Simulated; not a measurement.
Spin states of [Hf(OH)3]+ ([OH][Hf+]([OH])[OH]). Each multiplicity (1, 3) was relaxed separately from this start (or a copy with other small noise):

```xyz
7

Hf     0.0943    -0.0863     0.1222
O      1.5721    -0.1456    -0.9143
H      2.4803    -0.4323    -1.1067
O     -0.4142    -0.9252     1.6641
H     -1.1849    -0.9388     2.2210
O     -1.2882     0.9897    -0.5990
H     -1.2595     1.5383    -1.3872
```

Charge 1. Energies are electronic, without zero-point terms. Only these multiplicities were tried. The multiplicity alone is fixed; the spatial state is the one that the search reached.

Question: Which multiplicity is lowest with PBE0/def2-TZVP with def2 ECPs (unrestricted), and by how much?

Answer: Singlet < triplet. The singlet lies lowest; the triplet follows 97.4 kcal/mol above it.

```tsv
state	ΔE (kcal/mol)	<S²>	point group	bonding	Hessian
singlet	0.0	0.00	C3v	same bonds, pyramidal, angles summing to 337°	minimum
triplet	97.4	2.00	Cs	same bonds, trigonal planar	minimum
```

- singlet: distances Hf1–O2 1.870 Å, Hf1–O4 1.870 Å, Hf1–O6 1.870 Å; angles at Hf1 112, 112, 112°.
- triplet: distances Hf1–O2 1.868 Å, Hf1–O4 2.299 Å, Hf1–O6 1.868 Å; angles at Hf1 120, 120, 120°.

Spin–orbit coupling is left out, which matters for heavy atoms.
